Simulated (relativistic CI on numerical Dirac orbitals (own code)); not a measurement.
**Forbidden transitions in Ac43+**

These numbers are calculated, not measured: Dirac-Coulomb-Breit CI, separate exchange-only KLI orbitals for each configuration, model QED, unscaled Slater integrals (own radial code, finite nucleus).

Configurations in the expansion (outside the closed core [Ar] 3d10): 4s²4p⁶4d¹⁰, 4s²4p⁶4d⁹4f, 4s²4p⁵4d¹⁰4f, 4s4p⁶4d¹⁰4f, 4s²4p⁶4d⁹5s, 4s²4p⁶4d⁹5p, 4s²4p⁶4d⁹5d, 4s²4p⁵4d¹⁰5s, 4s²4p⁶4d⁹5f, 4s²4p⁵4d¹⁰5p, 4s²4p⁶4d⁹5g, 4s²4p⁶4d⁹6s, 4s²4p⁵4d¹⁰5d, 4s4p⁶4d¹⁰5s, 4s²4p⁶4d⁹6p, 4s²4p⁶4d⁹6d, 4s²4p⁵4d¹⁰5f, 4p⁶4d¹⁰4f², 4p⁶4d⁹4f³, 4p⁵4d¹⁰4f³, 4p⁶4d⁹4f²5s, 4p⁶4d⁹4f²5p, 4p⁶4d⁹4f²5d. Double excitations out of closed p, d and f shells are left out; levels of such configurations are missing from the list, as are those of other unlisted configurations, and high levels can miss mixing partners. These lack a partner that the ground configuration has and come out too high: 4s²4p⁵4d¹⁰5s, 4s²4p⁶4d⁹5f, 4s²4p⁵4d¹⁰5p, 4s²4p⁶4d⁹5g, 4s²4p⁶4d⁹6s.

```
λ vac (nm)                  Lower                   Upper  Type   A (s⁻¹)        gf  Branching (%)
   0.64610   4s²4p⁶4d⁹4f ³H°6 [8]    4p⁶4d⁹4f³ ³K°8 [288]    E2  2.14e+04  2.28e-09            n/a
   0.64683   4s²4p⁶4d⁹4f ³H°6 [8]    4p⁶4d⁹4f³ ³K°8 [280]    E2  1.02e+06  1.08e-07            n/a
   0.64718   4s²4p⁶4d⁹4f ³H°5 [4]    4p⁶4d⁹4f³ ³I°7 [236]    E2  4.19e+05  3.95e-08            n/a
   0.64919   4s²4p⁶4d⁹4f ³H°6 [8]    4p⁶4d⁹4f³ ³K°8 [246]    E2  8.89e+05  9.55e-08            n/a
   0.65030   4s²4p⁶4d⁹4f ³H°6 [8]    4p⁶4d⁹4f³ ³L°8 [239]    E2  7.30e+05  7.87e-08            n/a
   0.65042   4s²4p⁶4d⁹4f ¹D°2 [9]    4p⁶4d⁹4f³ ³P°0 [241]    E2  1.97e+06  1.25e-08            n/a
   0.65060   4s²4p⁶4d⁹4f ³H°6 [8]    4p⁶4d⁹4f³ ³I°7 [236]    E2  4.85e+05  4.62e-08            n/a
   0.65262   4s²4p⁶4d⁹4f ³H°6 [8]    4p⁶4d⁹4f³ ⁵L°8 [216]    E2  2.16e+05  2.34e-08            n/a
   0.89114     4s²4p⁶4d¹⁰ ¹S0 [1]  4s²4p⁵4d¹⁰5f ¹D2 [153]    E2  7.01e+10  4.17e-03            3.0
    1.7000     4s²4p⁶4d¹⁰ ¹S0 [1]    4s²4p⁶4d⁹5s ³D2 [33]    E2  1.20e+09  2.61e-04           88.7
    1.8121     4s²4p⁶4d¹⁰ ¹S0 [1]    4s²4p⁶4d⁹5s ¹D2 [31]    E2  1.42e+09  3.49e-04           86.0
    4.3561     4s²4p⁶4d¹⁰ ¹S0 [1]    4s²4p⁶4d⁹4f ¹D°2 [9]    M2  1.66e+05  2.37e-07           92.2
    23.900   4s²4p⁶4d⁹4f ³P°1 [3]   4s²4p⁶4d⁹4f ¹D°2 [15]    M1  1.09e+05  4.68e-06           14.6
    24.277   4s²4p⁶4d⁹4f ¹D°2 [9]   4s²4p⁶4d⁹4f ³F°3 [19]    M1  1.53e+05  9.47e-06           18.9
    25.332   4s²4p⁶4d⁹4f ³F°3 [6]   4s²4p⁶4d⁹4f ³G°3 [16]    M1  2.13e+05  1.43e-05           26.5
    25.552   4s²4p⁶4d⁹4f ³H°6 [8]   4s²4p⁶4d⁹4f ³H°5 [18]    M1  6.68e+05  7.19e-05           80.3
    25.809   4s²4p⁶4d⁹4f ³G°4 [7]   4s²4p⁶4d⁹4f ³G°3 [16]    M1  5.10e+05  3.56e-05           63.5
    26.369  4s²4p⁶4d⁹4f ³F°4 [10]   4s²4p⁶4d⁹4f ³G°4 [20]    M1  2.66e+05  2.50e-05           33.7
    27.060  4s²4p⁶4d⁹4f ³F°4 [10]   4s²4p⁶4d⁹4f ³F°3 [19]    M1  3.03e+05  2.33e-05           37.4
    27.100   4s²4p⁶4d⁹4f ³D°2 [5]   4s²4p⁶4d⁹4f ¹D°2 [15]    M1  2.95e+05  1.62e-05           39.4
    27.751  4s²4p⁶4d⁹4f ³G°5 [11]   4s²4p⁶4d⁹4f ³G°4 [20]    M1  4.40e+05  4.57e-05           55.7
    28.181   4s²4p⁶4d⁹4f ³H°5 [4]   4s²4p⁶4d⁹4f ³H°4 [14]    M1  5.82e+05  6.24e-05           83.4
    28.420  4s²4p⁶4d⁹4f ³D°3 [12]   4s²4p⁶4d⁹4f ³G°4 [20]    M1  6.40e+04  6.97e-06            8.1
    28.622   4s²4p⁶4d⁹4f ¹D°2 [9]   4s²4p⁶4d⁹4f ³D°2 [17]    M1  3.11e+05  1.91e-05           47.4
    29.224  4s²4p⁶4d⁹4f ³D°3 [12]   4s²4p⁶4d⁹4f ³F°3 [19]    M1  2.71e+05  2.43e-05           33.5
    29.515   4s²4p⁶4d⁹4f ³F°3 [6]   4s²4p⁶4d⁹4f ¹D°2 [15]    M1  3.20e+05  2.09e-05           42.8
    31.348  4s²4p⁶4d⁹4f ³G°5 [11]   4s²4p⁶4d⁹4f ³H°5 [18]    M1  1.22e+05  1.98e-05           14.7
    32.192   4s²4p⁶4d⁹4f ³G°4 [7]   4s²4p⁶4d⁹4f ³H°4 [14]    M1  1.02e+05  1.42e-05           14.6
    35.758  4s²4p⁶4d⁹4f ³D°3 [12]   4s²4p⁶4d⁹4f ³D°2 [17]    M1  1.14e+05  1.09e-05           17.4
    43.765  4s²4p⁶4d⁹4f ³D°1 [13]   4s²4p⁶4d⁹4f ³D°2 [17]    M1  1.77e+05  2.54e-05           27.0
```

Terms are leading LS components. Brackets give the number of a level in order of energy, since labels repeat. The list gives strong lines, with weight on those to low levels, among the lowest 400 of 2658 levels, so that lines to higher ones, which can be the strongest, are missing. Levels whose partners in the same complex of configurations lie outside the list can be far off, and so can their lines. Rates are taken at the computed energies, electric ones in the length gauge.

At this charge energies of transitions that change n are usually good to better than 1 %, and those within a shell (Δn = 0) to a few per cent.

LS names give the leading component of a level, which can be under half, so a name can repeat, a term be missing and a line seem to break the LS rules.

The calculation behind this took 3.9 s (wall time) on one thread of Arm Neoverse V1. The host was shared, so the time is rough.
